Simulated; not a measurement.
The numbers below are computed, except where a source is named.
Exchange energies: the exact (Fock) value of the Kohn-Sham orbitals and density-functional approximations, as 100 (|E| - |E exact|)/|E exact|, negative where the magnitude is too small. Species: As3+ [Ar] 3d10 4s2; S+ [Ne] 3s2 3p3; O4+ [He] 2s2. Code: a radial shooting solver on a logarithmic mesh with Libxc functionals. Model: non-relativistic Kohn-Sham, r2SCAN, spin-polarised, spherical densities, point nucleus; meta-GGA in the generalised Kohn-Sham scheme. Every spin shell is full or empty, so the densities are truly spherical. Functionals are evaluated on that one density, not self-consistently.

functional	As3+	S+	O4+
exact (hartree)	-80.5246	-24.7809	-5.95112
LDA	-5.66	-8.00	-12.73
B88	+0.19	-0.05	-0.18
PBE	-0.29	-0.58	-0.98
PBEsol	-2.49	-3.53	-5.26
WC	-0.90	-1.64	-3.02
AM05	-5.15	-6.99	-10.05
EV93	+0.26	+1.22	+4.49
TPSS	+0.05	+0.19	+0.50
revTPSS	-0.67	-0.49	+0.29
MS2	-0.30	+0.09	+0.54
Tao-Mo	-0.52	-0.15	+0.66
MVS	+0.10	-0.21	-0.61

Cost: 3 timed runs behind this needed 0.07 to 0.14 s of wall time each, on one thread (processor not recorded).
